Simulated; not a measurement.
Reactions of CH4FGaSe (`C[Se][GaH][F]`).

Calculated with an electronic-structure code (gas phase, PBE0-D4/def2-TZVP geometries, no zero-point term in ΔE). CBS: MP2 limit from def2 TZ/QZ plus the TZ coupled-cluster correction, frozen cores. This one scheme is used for every species. Functionals use def2-TZVPP. For As, Ga, Se outer-core shells are correlated without core-valence functions, which leaves a few kJ/mol of doubt a bond. Scalar relativity is left out up to krypton. Each species was taken in one conformer, which may not be the lowest.

```
                                                      reaction  r2SCAN-D4 (kJ/mol)  B2PLYP (kJ/mol)  PBE0-D4 (kJ/mol)  CCSD(T)/CBS(def2) (kJ/mol)
                 `C[Se][GaH][F]` + H₂ → `C[SeH]` + `[F][GaH2]`                  96               86                91                          94
    `C[Se][GaH][F]` + silanol → `[F][GaH][O][SiH3]` + `C[SeH]`                  32               25                37                          30
               `C[Se][GaH][F]` + CH₄ → `[CH3][GaH][Se]C` + H–F                 118              118               105                         100
        `C[Se][GaH][F]` + arsine → `C[Se][AsH2]` + `[F][GaH2]`                  78               75                74                          78
                `C[Se][GaH][F]` + HCl → `C[Se][GaH][Cl]` + H–F                 -29              -27               -38                         -38
             `C[Se][GaH][F]` + HCl → `[F][GaH][Cl]` + `C[SeH]`                 -11              -14                -9                          -8
`C[Se][GaH][F]` + `NC(O)(O)F` → `COC(N)(O)F` + `[F][GaH][SeH]`                  40               40                42                          42
           `C[Se][GaH][F]` + H₂Se → `[F][GaH][SeH]` + `C[SeH]`                   2               -1                 1                           2
    `C[Se][GaH][F]` + acetonitrile → `[F][GaH2]` + `C[Se]CC#N`                 162              159               159                         159
                `C[Se][GaH][F]` + PH₃ → `C[Se]P` + `[F][GaH2]`                  91               90                87                          91
```

Largest T1 diagnostic: 0.014, for `[F][GaH2]`.

Wall times of runs on species here (2 to 12 atoms): PBE0-D4/def2-TZVPP single point (22 runs), 0.05 to 6 s each on 2 to 4 threads; r2SCAN-D4/def2-TZVPP single point (22 runs), 0.2 to 7.5 s each on 2 to 4 threads; PBE0-D4/def2-TZVP relaxation (22 runs), 0.15 s to 2 min each on 2 to 4 threads, plus one NVIDIA H100 GPU for 2 of the runs; PBE0-D4/def2-TZVP vibrational analysis (20 runs), 0.15 s to 3.6 min each on 2 to 4 threads, plus one NVIDIA H100 GPU for 2 of the runs. They ran on various AMD EPYC, Arm Neoverse and Intel Xeon processors (where recorded). Some hosts and some GPUs were shared, and the program was a development build.
